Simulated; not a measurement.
Species: Bk90+. Configuration: [He] 2s2 2p3. All-electron calculation, Dirac Kohn-Sham, exchange-only PBE, spin-unpolarised, spherical densities, finite nucleus; open shells fill j = l - 1/2 first; Fermi nuclear charge, rms radius 5.82 fm (estimated from 0.836 A^(1/3) + 0.57 fm). Program: a radial shooting solver on a logarithmic mesh with Libxc functionals.

Spin-orbit splittings of the eigenvalues, e(l+1/2) - e(l-1/2), with zeta = 2 splitting/(2l+1) and mean radii in bohr:

| shell | occ. | splitting (eV) | zeta (eV) | <r> j=l-1/2 | <r> j=l+1/2 |
|---|---|---|---|---|---|
| 2p | 3 | 5307 | 3538 | 0.04062 | 0.05094 |
| 3p | 0 | 1534 | 1022 | 0.1134 | 0.1285 |

The calculation behind this took 0.04 s of wall time on one thread (processor not recorded).
